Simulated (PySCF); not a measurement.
Telling isomers of C3H10Si2 apart by NMR

[PySCF 2.14.0 with density-fitted response routines: coordinates at the GFN2-xTB level; NMR shieldings at PBE0/pcSseg-1/GIAO; averaged over atoms made equivalent by symmetry, fast rotation or ring inversion; one computed conformer; no solvent model; non-relativistic]

Referencing at the same level of theory: TMS for 1H, 13C. Where no couplings were computed, multiplicities follow the n + 1 count of equivalent neighbours, and m marks all less simple cases (inequivalent or close neighbours, rings, F or P nearby). Shifts are as computed. Against solution values, carbons near 30 ppm lie about +3 ppm off and those near 130 ppm about +5 ppm. Of 1211 compounds with measured shifts, 218 miss one by over three times the rms of a fit or turn the order of signals round; such compounds aren't used in these exercises.

(1) Tabulate the signals of `[SiH3][SiH2]C1CC1`, `C[SiH2]/C=C/[SiH3]` and their relative energies.

(2) What is the quickest way to tell [SiH3][SiH2]C1CC1 from C[SiH2]/C=C/[SiH3]?

Answers

(1) 
```json
{"SMILES": "[SiH3][SiH2]C1CC1", "carbon types": "1×CH 2×CH2", "δC": "5.8, -6.6", "δH": "3.80 (m, 2H), 3.44 (t, 3H), 0.74 (m, 2H), 0.22 (m, 2H), -0.35 (m, 1H)", "E rel. (kcal/mol)": "7.6"}
{"SMILES": "C[SiH2]/C=C/[SiH3]", "carbon types": "2×CH 1×CH3", "δC": "160.8, 152.1, -5.2", "δH": "7.20 (m, 1H), 7.02 (m, 1H), 4.40 (m, 2H), 4.17 (d, 3H), 0.20 (t, 3H)", "E rel. (kcal/mol)": "0.0"}
```

Energies are electronic energies at PBE0/pcSseg-1 on these geometries, without zero-point or thermal terms, each for the one conformer computed, which needn't be the lowest.

(2) Count the carbon signals: 2 against 3. The first has a three-membered-ring carbon (CH2) at 5.8 ppm, the second an alkene CH at 160.8 ppm. In the proton spectra the most deshielded non-exchanging signals are 3.80 (m, 2H) and 7.20 (m, 1H).

Of two timed runs behind this (PBE0/pcSseg-1 NMR shielding; inputs of 15 atoms), the shorter took 13 s of wall time and the longer 14 s, on one thread (processor not recorded).
